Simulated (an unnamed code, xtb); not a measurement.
## Two structures of CH3CuF3P

Structure I: a singlet given by its coordinates. Structure II: a singlet given by its coordinates. Both are isolated molecules in the gas phase, relaxed with PBE0-D4/def2-SVP.

I (Å):

```xyz
9

C    -0.2425   -1.7194    1.2702
Cu   -0.0262   -0.1857    0.1373
F    -0.6298    1.6410   -2.4748
F     1.6455    1.8547   -1.7513
F    -0.1021    2.9820   -0.5592
P     0.2188    1.5512   -1.1458
H     0.7253   -2.2080    1.4757
H    -0.9020   -2.4728    0.8064
H    -0.6870   -1.4430    2.2416
```

Close contacts (Å): C1–Cu2 1.92, Cu2–P6 2.17, F3–P6 1.58, F4–P6 1.58, F5–P6 1.58, C1–H7 1.10, C1–H8 1.10, C1–H9 1.10.

II (Å):

| atom | x (Å) | y (Å) | z (Å) |
| --- | --- | --- | --- |
| C | -0.3189 | -1.8679 | 1.2932 |
| Cu | 0.2425 | -0.2130 | 0.5747 |
| F | 0.7509 | 1.5704 | -0.3448 |
| F | 1.2193 | 2.1036 | -2.6295 |
| F | -0.5268 | 3.2590 | -1.4569 |
| P | -0.0691 | 1.7707 | -1.7644 |
| H | 0.5520 | -2.5137 | 1.4946 |
| H | -0.9869 | -2.3969 | 0.5936 |
| H | -0.8630 | -1.7122 | 2.2396 |

Close contacts (Å): C1–Cu2 1.89, Cu2–F3 2.07, Cu2–P6 3.08, F3–P6 1.65, F4–P6 1.59, F5–P6 1.59, C1–H7 1.10, C1–H8 1.10, C1–H9 1.10.

Q: Estimate which is lower in electronic energy at CCSD(T)/def2-SVP + ΔMP2/def2-TZVPP, and by roughly how much.

A: The CCSD(T)/def2-SVP + ΔMP2/def2-TZVPP calculation puts structure I lower, by 0.871 eV.

How the difference moves with the method:

| level | geometry | E(II) − E(I) (eV) | departure from the last row (eV) | job, with rough time for the two |
| --- | --- | --- | --- | --- |
| PBE0-D4/def2-SVP | PBE0-D4/def2-SVP | +0.574 | −0.297 | optimisation, 2.1 min |
| HF/def2-SVP | PBE0-D4/def2-SVP | +0.103 | −0.768 | part of the CCSD(T) run |
| MP2/def2-SVP | PBE0-D4/def2-SVP | +0.678 | −0.193 | part of the CCSD(T) run |
| CCSD(T)/def2-SVP | PBE0-D4/def2-SVP | +0.461 | −0.409 | single point |
| CCSD(T)/def2-SVP + ΔMP2/def2-TZVPP | PBE0-D4/def2-SVP | +0.871 |  | single point, 2.9 min |

None of the levels shown reverses the order. The largest departure from CCSD(T)/def2-SVP + ΔMP2/def2-TZVPP is that of HF/def2-SVP, 0.768 eV. A small imaginary or near-zero mode remains, so no thermal terms are given. Levels run at GFN2-xTB geometries aren't shown. The last row adds to CCSD(T) the change of the MP2 difference between the two basis sets, here +0.409 eV, a large step that makes the value less sure.

The T1 diagnostic of structures I and II is large, so the coupled-cluster value is less sure. The correlated steps freeze 14 core orbitals; the last core shell of Cu is correlated, in a basis made for valence electrons. Run with the unnamed code, xtb 6.7.1; the last row on 2 threads of Arm Neoverse N1 on a shared host.

Wall time of the runs with 9 atoms in the input: unnamed code (10 runs), 3.6 to 96 s each. They ran on 2 threads of Arm Neoverse N1. The machines were shared with other jobs. The unnamed code was a development build.
